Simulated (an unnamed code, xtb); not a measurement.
## Ligand exchange: C3H4F2 + C2H8Si2 → C3H5F + C2H7FSi2

Species: C3H4F2 `C/C(F)=C/F`, singlet; C2H8Si2 `C=C[SiH2][SiH3]`, singlet; C3H5F `C/C=C/F`, singlet; C2H7FSi2 `C=C[SiH2][SiH2]F`, singlet. The partners trade F for H: C–F and Si–H bonds give way to C–H and Si–F.

Shapes, held fixed at every level: PBE0-D4/def2-TZVP. Flexible molecules stand in one conformer, not always the lowest. Programs: unnamed code, xtb 6.7.1. Electronic energies: no zero-point or thermal term.

Estimate ΔE of this reaction.

The highest level, CCSD(T)/CBS estimate, gives ΔE = -202.8 kJ/mol; the levels span -207.6 to -71.9. GFN0-xTB strays far from the other rows. The column of differences is taken from that level and isn't an error. No measured value is set beside it here. The CBS estimate extrapolates MP2 from def2-TZVPP and def2-QZVPP and adds CCSD(T) − MP2 in the triple-zeta set, cores frozen.

```
               level                   kind  ΔE (kJ/mol)  less CCSD(T)/CBS estimate
            GFN0-xTB         semi-empirical        -71.9                     +130.9
       HF/def2-TZVPP           Hartree–Fock       -205.4                       -2.6
 B3LYP-D4/def2-TZVPP          global hybrid       -192.9                       +9.9
  PBE0-D4/def2-TZVPP          global hybrid       -184.8                      +18.0
   B2PLYP/def2-TZVPP          double hybrid       -199.6                       +3.2
      MP2/def2-TZVPP    perturbation theory       -207.6                       -4.8
  CCSD(T)/def2-TZVPP  coupled cluster or CI       -196.8                       +6.0
CCSD(T)/CBS estimate  coupled cluster or CI       -202.8                        0.0
```

Timing: PBE0-D4/def2-TZVP vibrational analysis in the unnamed code (3 runs, 9 to 12 atoms), 1.8 to 3.4 min each on 2 to 4 threads. The times give a sense of scale. Some hosts were shared, so the times are rough. The unnamed code was a development build.
